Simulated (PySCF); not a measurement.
**A series of octahedral complexes of Cr(III)**

All values are computed with PySCF: state-averaged CASSCF of the d shell with SC-NEVPT2, spin-free X2C, triple-zeta basis on the metal and double-zeta on the ligands, mean-field spin-orbit coupling; DFT geometries.

| complex | point group | M–L / Å | L–M–L / ° (cis) | solvent |
| --- | --- | --- | --- | --- |
| [Cr(CNH)6]3+ | Oh | 2.06 | 90 | water |
| [Cr(NCO)6]3- | C1 | 2.01 | 90 | water |
| [Cr(H2O)6]3+ | C1 | 1.95 | 90 | water |
| [Cr(CN)6]3- | Oh | 2.07 | 90 | water |
| [Cr(OH)6]3- | S6 | 2.02 | 83–97 | water |
| [CrCl6]3- | Oh | 2.40 | 90 | water |

Q: What are the ground states and moments?

A: 
```json
{"complex": "[Cr(CNH)6]3+", "shell": "d3", "ground state (NEVPT2)": "4A2g", "total orbital splitting (CASSCF fit) / cm⁻¹": "24619", "μeff(300 K) / μB": "3.86"}
{"complex": "[Cr(NCO)6]3-", "shell": "d3", "ground state (NEVPT2)": "4A2g-like", "total orbital splitting (CASSCF fit) / cm⁻¹": "16482", "μeff(300 K) / μB": "3.84"}
{"complex": "[Cr(H2O)6]3+", "shell": "d3", "ground state (NEVPT2)": "4A2g-like", "total orbital splitting (CASSCF fit) / cm⁻¹": "16500", "μeff(300 K) / μB": "3.84"}
{"complex": "[Cr(CN)6]3-", "shell": "d3", "ground state (NEVPT2)": "4A2g", "total orbital splitting (CASSCF fit) / cm⁻¹": "23817", "μeff(300 K) / μB": "3.86"}
{"complex": "[Cr(OH)6]3-", "shell": "d3", "ground state (NEVPT2)": "4Ag (from 4A2g)", "total orbital splitting (CASSCF fit) / cm⁻¹": "15200", "μeff(300 K) / μB": "3.84"}
{"complex": "[CrCl6]3-", "shell": "d3", "ground state (NEVPT2)": "4A2g", "total orbital splitting (CASSCF fit) / cm⁻¹": "10311", "μeff(300 K) / μB": "3.83"}
```

In [Cr(NCO)6]3-, [Cr(H2O)6]3+, [Cr(OH)6]3- the symmetry is lower than cubic, so the total splitting isn't 10Dq alone: it holds the effect of the lower symmetry too.

In [Cr(CNH)6]3+, [Cr(CN)6]3- the metal orbitals mix much with the ligands', for which an active space of the metal shell alone is small.

Run times: 6 timed runs behind this (inputs of 7 to 19 atoms) took 13 s to 1.9 min of wall time each (median 33 s), on one thread of Arm Neoverse V1 or Arm Neoverse V2. The hosts were shared with other jobs.
